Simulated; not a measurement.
Consider the ligand exchange at the Si–O bond: `NC[SiH](O)F` + NH₃ → `NC[SiH](N)F` + H₂O.

Gas-phase electronic energies from the program, PBE0-D4/def2-TZVP geometries. CCSD(T)/CBS is the MP2 limit (def2-TZVPP, def2-QZVPP) plus CCSD(T) − MP2 in def2-TZVPP, frozen cores. This one scheme is used for every species. One conformer a species, not always the lowest.

`NC[SiH](O)F`:

Cartesian coordinates in Å:
```
N -0.796 -1.048 -0.648
C -0.751 0.356 -0.219
Si 0.872 0.662 0.684
O 1.891 -0.505 0.180
F 1.408 2.112 0.281
H -1.014 -1.657 0.132
H -1.518 -1.194 -1.341
H -0.708 0.985 -1.115
H -1.629 0.690 0.349
H 0.797 0.674 2.162
H 1.448 -1.074 -0.466
```

NH₃:

Z-matrix (Å, degrees):
```
N
H 1 1.013
H 1 1.013 2 107.1
H 1 1.013 2 107.1 3 -114.5
```

`NC[SiH](N)F`:

Cartesian coordinates in Å:
```
N -0.576 1.296 -0.843
C 0.701 0.624 -0.593
Si 0.456 -0.623 0.778
N -0.853 -1.603 0.336
F 0.202 0.229 2.124
H -0.837 1.867 -0.048
H -0.512 1.916 -1.641
H 0.982 0.061 -1.489
H 1.541 1.299 -0.369
H 1.641 -1.463 1.074
H -1.611 -1.180 -0.176
H -1.135 -2.422 0.847
```

H₂O:

Cartesian coordinates in Å:
```
O 0.089 -0.251 0.283
H 0.465 0.619 0.135
H -0.555 -0.368 -0.419
```

| species | CCSD(T)/CBS(def2) energy (Eh) |
| --- | --- |
| `NC[SiH](O)F` | -560.53188 |
| NH₃ | -56.50880 |
| `NC[SiH](N)F` | -540.64663 |
| H₂O | -76.37941 |

(1) Work out ΔE.

Largest T1 diagnostic among the species: 0.011.

Results:

(1) ΔE = (-540.64663) + (-76.37941) − (-560.53188) − (-56.50880) = 0.01464 Eh = +38.4 kJ/mol.

Leaving LDA and LC-ωPBE aside and taking each functional with its dispersion term where it has one, the values, not all of them listed here, spread over 8.6 kJ/mol, from revPBE-D4 to B97M-V. The D4 term adds −3.1 kJ/mol with B3LYP and −1.8 kJ/mol with PBE0; it sums over pairs of atoms, weighted by their polarisabilities, and B3LYP, whose exchange is more repulsive, gets the larger term.

B3LYP here is the variant with VWN-RPA as its local correlation; programs differ in this.

Wall times of runs on species here (3 to 12 atoms): revPBE-D4/def2-TZVPP single point (4 runs), 0.2 to 2.9 s each; LC-wPBE/def2-TZVPP single point (3 runs), 0.75 to 3.2 s each; PBE0-D4/def2-TZVP relaxation (4 runs), 0.8 to 55 s each; PBE0-D4/def2-TZVP vibrational analysis (4 runs), 0.8 s to 3.4 min each. They ran on 2 to 4 threads of various AMD EPYC, Arm Neoverse and Intel Xeon processors (where recorded). Some hosts were shared, so the times are rough. The program was a development build.
